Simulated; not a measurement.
All-electron atom: Md44+ in [Kr] 4d10 4f11. All-electron calculation, Dirac Kohn-Sham, relativistic LDA (MacDonald-Vosko exchange, VWN5 correlation), spin-unpolarised, spherical densities, finite nucleus; open shells fill j = l - 1/2 first; Fermi nuclear charge, rms radius 5.89 fm (estimated from 0.836 A^(1/3) + 0.57 fm). Program: a radial shooting solver on a logarithmic mesh with Libxc functionals.

Unscreened Slater integrals over Kohn-Sham orbitals (eV). Large and small components are both included. Empty in this configuration: 5s1/2.

F0(4f7/2,4f7/2): 87.691
F2(4f7/2,4f7/2): 46.633
F4(4f7/2,4f7/2): 30.477
F6(4f7/2,4f7/2): 22.313
F0(4f7/2,4f5/2): 88.360
F2(4f7/2,4f5/2): 46.879
F4(4f7/2,4f5/2): 30.612
G2(4f7/2,4f5/2): 46.254
G4(4f7/2,4f5/2): 30.221
G6(4f7/2,4f5/2): 22.123
F0(4f7/2,4d5/2): 83.511
F2(4f7/2,4d5/2): 41.498
F4(4f7/2,4d5/2): 26.899
G1(4f7/2,4d5/2): 42.509
G3(4f7/2,4d5/2): 29.285
G5(4f7/2,4d5/2): 21.500
F0(4f7/2,4d3/2): 85.003
F2(4f7/2,4d3/2): 42.512
G3(4f7/2,4d3/2): 30.354
G5(4f7/2,4d3/2): 22.194
F0(4f7/2,5s1/2): 58.866
G3(4f7/2,5s1/2): 6.6437
F0(4f5/2,4f5/2): 89.052
F2(4f5/2,4f5/2): 47.154
F4(4f5/2,4f5/2): 30.770
F0(4f5/2,4d5/2): 84.074
F2(4f5/2,4d5/2): 41.480
F4(4f5/2,4d5/2): 26.791
G1(4f5/2,4d5/2): 41.904
G3(4f5/2,4d5/2): 28.887
G5(4f5/2,4d5/2): 21.210
F0(4f5/2,4d3/2): 85.603
F2(4f5/2,4d3/2): 42.537
G1(4f5/2,4d3/2): 44.516
G3(4f5/2,4d3/2): 30.405
F0(4f5/2,5s1/2): 59.064
G3(4f5/2,5s1/2): 6.5040
F0(4d5/2,4d5/2): 81.250
F2(4d5/2,4d5/2): 41.322
F4(4d5/2,4d5/2): 28.045
F0(4d5/2,4d3/2): 82.552
F2(4d5/2,4d3/2): 41.811
G2(4d5/2,4d3/2): 41.384
G4(4d5/2,4d3/2): 28.102
F0(4d5/2,5s1/2): 58.081
G2(4d5/2,5s1/2): 7.4310
F0(4d3/2,4d3/2): 83.947
F2(4d3/2,4d3/2): 42.459
F0(4d3/2,5s1/2): 58.515
G2(4d3/2,5s1/2): 6.9738
F0(5s1/2,5s1/2): 49.297

Timing: the calculation behind this took 0.1 s (wall time) on one thread (processor not recorded).
